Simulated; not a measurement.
Computed with an electronic-structure code on PBE0-D4/def2-TZVP structures; ΔE is electronic, products minus reactants. CBS: MP2 limit from def2 TZ/QZ plus the TZ coupled-cluster correction, frozen cores. This one scheme is used for every species. def2 core potentials past Kr. For I outer-core shells are correlated without core-valence functions, which leaves a few kJ/mol of doubt a bond. Each species was taken in one conformer, which may not be the lowest.

Consider the ligand exchange at a B–I bond: `COB([SiH3])I` + NH₃ → `COB(N)[SiH3]` + HI.

```csv
species,CCSD(T)/CBS(def2) energy (Eh)
`COB([SiH3])I`,-728.20002
NH₃,-56.50880
`COB(N)[SiH3]`,-486.68543
HI,-298.03592
```

Task: Work out ΔE.

Result: ΔE = (-486.68543) + (-298.03592) − (-728.20002) − (-56.50880) = -0.01253 Eh = -7.9 kcal/mol.

Largest T1 diagnostic among the species: 0.013.

In def2-TZVPP, CCSD(T) changes the Hartree–Fock value by +2.7 kcal/mol (the triples alone add +0.9 kcal/mol) and MP2 changes it by +4.8 kcal/mol. The D4 term adds +1.0 kcal/mol with B3LYP and +0.5 kcal/mol with PBE0; it sums over pairs of atoms, weighted by their polarisabilities, and B3LYP, whose exchange is more repulsive, gets the larger term.

B3LYP here is the variant with VWN-RPA as its local correlation; programs differ in this.

Wall-clock times of runs on species here (2 to 13 atoms): PBE0-D4/def2-TZVPP single point (4 runs), 0.35 to 4 s each; CCSD(T)/def2-TZVPP single point (4 runs), 0.8 s to 6.7 min each. They ran on 2 to 4 threads of various AMD EPYC, Arm Neoverse and Intel Xeon processors (where recorded). Some hosts were shared with other jobs. The program was a development build.
